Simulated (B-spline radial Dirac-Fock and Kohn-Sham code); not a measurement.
**Conversion-electron coefficients: Sg, 2000 keV**

Z = 106 (seaborgium), transition energy 2000 keV. These are calculated numbers from a radial B-spline solver; the model is a Dirac-Hartree-Slater potential of the neutral atom with a Latter tail (no hole, which puts coefficients of high multipoles low close above an edge), finite nucleus with surface currents. Subshells that would emit electrons below 1 keV are left out, and so is internal pair formation.

The run's input, task.json:

```json
{"items": [{
  "Z": 106,
  "q": 0,
  "cfg": [[1, 0, 2], [2, 0, 2], [2, 1, 6], [3, 0, 2], [3, 1, 6], [3, 2, 10], [4, 0, 2], [4, 1, 6], [4, 2, 10], [4, 3, 14], [5, 0, 2], [5, 1, 6], [5, 2, 10], [5, 3, 14], [6, 0, 2], [6, 1, 6], [6, 2, 4], [7, 0, 2]],
  "A": 269,
  "rrms": 5.9666,
  "do": "conversion",
  "gamma": [2000],
  "edges": {"K": 165705.42, "L1": 32891.52, "L2": 32000.61, "L3": 23958.97, "M1": 8699.21, "M2": 8263.69, "M3": 6339.07, "M4": 5644.81, "M5": 5292.63, "N1": 2413.63, "N2": 2202.87, "N3": 1664.25, "N4": 1330.63, "N5": 1238.29, "N6": 797.77, "N7": 771.04, "O1": 590.79, "O2": 499.12, "O3": 351.33, "O4": 216.27, "O5": 194.6, "P1": 96.06, "P2": 65.76}
}]}
```

Command: `python xray2_run.py task.json out`

```csv
subshell,electron energy (keV),E1,E4,E5,M2,M5
K,1834.29,0.00169,0.0177,0.0268,0.0333,0.0881
L1,1967.11,0.000282,0.00429,0.00730,0.00702,0.0245
L2,1968.00,3.72e-05,0.00272,0.00566,0.00138,0.00823
L3,1976.04,8.78e-06,9.46e-05,0.000237,3.29e-05,0.00147
M1,1991.30,6.73e-05,0.00110,0.00191,0.00175,0.00642
M2,1991.74,1.02e-05,0.000776,0.00163,0.000388,0.00238
M3,1993.66,2.58e-06,2.92e-05,7.48e-05,1.00e-05,0.000478
M4,1994.36,1.51e-08,7.94e-07,3.69e-06,1.34e-07,1.22e-05
M5,1994.71,3.76e-08,1.76e-07,3.91e-07,4.80e-08,1.39e-06
N1,1997.59,1.93e-05,0.000320,0.000560,0.000505,0.00188
N2,1997.80,2.94e-06,0.000227,0.000480,0.000113,0.000699
N3,1998.34,7.56e-07,8.66e-06,2.23e-05,2.96e-06,0.000144
N4,1998.67,5.22e-09,2.78e-07,1.30e-06,4.66e-08,4.28e-06
N5,1998.76,1.29e-08,6.11e-08,1.36e-07,1.65e-08,4.91e-07
N6,1999.20,7.94e-12,8.88e-11,2.82e-10,1.34e-11,1.62e-09
N7,1999.23,4.13e-11,1.14e-10,1.96e-10,4.88e-11,1.98e-10
total,,0.00213,0.0275,0.0450,0.0447,0.135
```

**Question.** For a pure E5 transition, what fraction of decays emits a photon?

**Answer.** 1/(1 + α) = 0.957 with the total α = 0.0450; the total includes the outer subshells that are not listed, and pair formation is not counted.
